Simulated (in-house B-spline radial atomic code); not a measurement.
## Removing one electron from Am XIV (Am13+)

Closed shell [Xe] 4f14 5d10 6s2 (6p1/2)2. Computed with an all-electron radial atomic-structure program (B-spline basis): Koopmans values of Dirac-Hartree-Fock plus a diagonal self-energy, in second order or with its direct term screened (direct RPA, with the hole-particle interaction, or full time-dependent Hartree-Fock), linearised in energy; no-pair Dirac-Coulomb Hamiltonian, finite nucleus. Shifts add to the Koopmans value (the ΔSCF shift is orbital relaxation alone); the final value takes TDHF screening with Breit and QED.

The shells are closed in jj coupling only; the real ground state mixes other jj configurations.

Command:
```bash
python run_mb.py task.json out
```
Settings (nuclear radius in fm, box in bohr, cutoff in hartree; a minus after a letter marks j = l - 1/2):
```
basis_form          2
Z                   95
core_configuration  [Xe] 4f14 5d10 6s2 6p-2
rms_radius          5.9048
mass_number         243
speed_of_light      137.036
box_radius          6.153
lmax                7
intervals           59
virtual_cutoff      36100.0
```

Run time, properties included: 2.9 min on 1 thread of Arm Neoverse N1, with other jobs on the host.

Energies in eV:

```
subshell  Koopmans  ΔSCF shift  second order  direct RPA  hole-particle  TDHF  Breit + QED  final
   6p1/2    224.76      -0.324             ?           ?              ?     ?            ?      ?
```

Problem. What does the self-energy do to 6p1/2?

Solution. It shifts the removal energy by 1.461 eV in second order, 1.222 with direct RPA, 1.329 with the hole-particle term and 1.414 with TDHF screening (quasi-particle weight 0.983); Breit and QED add -0.356 eV. The final value is 225.82 eV, against 225 ± 3 eV (NIST, tabulated theory).
